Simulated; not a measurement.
`[CH3][Ge]([CH3])([CH3])[Ge]([CH3])([CH3])[Ge]([CH3])([CH3])[CH3]`, relaxed as a singlet with RKS r2SCAN-D4/def2-SVP, starting from the GFN2-xTB geometry. Force threshold 0.03 eV/Å.

Start:

```xyz
35

C     2.479    0.975    1.172
Ge    1.953   -0.654    0.159
C     1.825   -2.150    1.465
C     3.428   -1.072   -1.111
Ge   -0.194   -0.284   -0.981
C     0.093    0.803   -2.628
C    -0.936   -2.025   -1.610
Ge   -1.826    0.837    0.478
C    -1.792    0.023    2.294
C    -3.689    0.694   -0.208
C    -1.398    2.768    0.687
H     3.447    0.834    1.646
H     1.752    1.200    1.947
H     2.546    1.837    0.514
H     1.056   -1.947    2.205
H     1.580   -3.082    0.966
H     2.771   -2.279    1.983
H     3.209   -1.969   -1.682
H     3.585   -0.256   -1.810
H     4.353   -1.236   -0.566
H     0.523    1.770   -2.386
H     0.767    0.288   -3.307
H    -0.849    0.969   -3.142
H    -1.141   -2.684   -0.771
H    -0.227   -2.519   -2.269
H    -1.862   -1.870   -2.156
H    -0.817    0.155    2.756
H    -2.538    0.487    2.934
H    -2.003   -1.042    2.245
H    -3.779    1.146   -1.192
H    -4.374    1.203    0.464
H    -3.996   -0.345   -0.283
H    -0.404    2.901    1.105
H    -2.112    3.242    1.354
H    -1.433    3.281   -0.270
```

```tsv
step	energy (eV)	largest force component (eV/Å)	SCF passes
1	-178211.7879	0.781	20
2	-178211.9165	0.279	18
3	-178211.9286	0.092	19
4	-178211.9305	0.017	19
```

Force components are those of the run's own axes.

End:

```csv
atom,x (Å),y (Å),z (Å)
C1,2.433,0.986,1.165
Ge2,1.918,-0.630,0.168
C3,1.766,-2.118,1.444
C4,3.358,-1.050,-1.105
Ge5,-0.195,-0.283,-0.981
C6,0.095,0.819,-2.594
C7,-0.923,-2.020,-1.574
Ge8,-1.788,0.818,0.487
C9,-1.751,0.006,2.277
C10,-3.620,0.671,-0.216
C11,-1.346,2.726,0.667
H12,3.408,0.838,1.656
H13,1.690,1.221,1.943
H14,2.514,1.857,0.495
H15,0.979,-1.921,2.189
H16,1.519,-3.057,0.925
H17,2.719,-2.261,1.978
H18,3.128,-1.964,-1.674
H19,3.504,-0.226,-1.821
H20,4.307,-1.210,-0.566
H21,0.512,1.803,-2.331
H22,0.798,0.318,-3.279
H23,-0.854,0.978,-3.130
H24,-1.116,-2.682,-0.715
H25,-0.215,-2.527,-2.248
H26,-1.871,-1.873,-2.117
H27,-0.761,0.128,2.744
H28,-2.499,0.484,2.930
H29,-1.976,-1.072,2.229
H30,-3.700,1.134,-1.212
H31,-4.328,1.180,0.458
H32,-3.924,-0.384,-0.302
H33,-0.332,2.859,1.074
H34,-2.059,3.220,1.347
H35,-1.394,3.234,-0.309
```

By distances, no bond broke or formed. The bond that changes most is Ge5–Ge8, from 2.46 to 2.43 Å (atoms count from 1).

No frequencies were taken in this run, so the end may be a saddle point.

It took 58 s on 4 threads of Arm Neoverse V1 on a shared host, peak host memory 0.89 GiB.
